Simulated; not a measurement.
Two structures of C2H9NSi, singlet, reached by relaxing down either side of one saddle point (PBE0-D4/def2-TZVP). Energies are electronic, without zero-point energy. Basis: def2-TZVPP and def2-QZVPP; cores frozen in the correlated methods. Extrapolation: Hartree–Fock as exp(−7.88 √X), correlation as X^−2.97. First:

Si1  (-0.350, 1.539, 0.417)
H2  (0.922, 2.329, 0.441)
N3  (-0.179, -0.117, -0.005)
C4  (0.307, -1.081, 0.951)
C5  (0.013, -0.516, -1.378)
H6  (1.075, -0.630, -1.643)
H7  (-1.246, 2.177, -0.583)
H8  (-0.935, 1.604, 1.782)
H9  (1.394, -1.242, 0.878)
H10  (0.083, -0.756, 1.969)
H11  (-0.180, -2.052, 0.797)
H12  (-0.425, 0.221, -2.055)
H13  (-0.479, -1.477, -1.570)
(Å)

Second:

| atom | x (Å) | y (Å) | z (Å) |
| --- | --- | --- | --- |
| Si1 | -0.3770 | 1.5948 | 0.7211 |
| H2 | 1.7811 | 1.3586 | -1.0676 |
| N3 | -0.3405 | -0.1663 | 0.0928 |
| C4 | 0.2177 | -1.1258 | 1.0423 |
| C5 | -0.5011 | -0.5440 | -1.1201 |
| H6 | 1.9625 | 0.9761 | -1.6911 |
| H7 | -1.3057 | 2.0929 | -0.3663 |
| H8 | -1.3866 | 1.2759 | 1.8034 |
| H9 | 1.3052 | -1.0399 | 1.0523 |
| H10 | -0.1580 | -0.8929 | 2.0381 |
| H11 | -0.0704 | -2.1418 | 0.7692 |
| H12 | -0.9183 | 0.1531 | -1.8361 |
| H13 | -0.2090 | -1.5410 | -1.4382 |

Which bonds change from the first to the second?

C₂H₉NSi (CN(C)[SiH3]) → C₂H₇NSi ([CH2][N]([CH3])[SiH2]) + H₂; bonds formed: H2–H6; bonds broken: Si1–H2, C5–H6.

Give the saddle point's structure and its height above each. (Judge from chemistry; the value comes from the calculation.)

By the calculation: 295.9 kJ/mol above the first and 36.0 kJ/mol above the second (CCSD(T) at an estimated basis limit (MP2 extrapolated from triple and quadruple zeta, plus CCSD(T) − MP2 in triple zeta)).
Si1  (-0.303, 1.516, 0.527)
H2  (1.243, 1.426, -0.788)
N3  (-0.339, -0.199, 0.055)
C4  (0.152, -1.168, 1.027)
C5  (-0.138, -0.476, -1.224)
H6  (1.178, 0.796, -1.380)
H7  (-1.239, 2.175, -0.436)
H8  (-0.996, 1.520, 1.858)
H9  (1.208, -1.394, 0.854)
H10  (0.039, -0.767, 2.033)
H11  (-0.426, -2.092, 0.954)
H12  (-0.671, 0.092, -1.973)
H13  (0.292, -1.431, -1.507)
(Å)

The search had been set up for a ring closure by C–H transfer (forming H2–H6, Si1–C5, breaking Si1–H2, C5–H6); from that guess it ended on this step instead.

No T1 diagnostic of these runs exceeds 0.020. The restricted Hartree–Fock reference is unstable towards an unrestricted one at one or more of these structures.

Labels in which every atom is bracketed show which atoms are joined, not bond orders.

For scale, one of the runs: CCSD(T)/def2-TZVPP, 261 basis functions, launched by `dft run in.yaml --threads 4 --pin off --events-out ev --progress --plain --max-ram 9574MiB`. The run took 110 s on 4 CPU threads of an Arm Neoverse V2 (shared host), with 6.2 GiB of host memory at its peak.
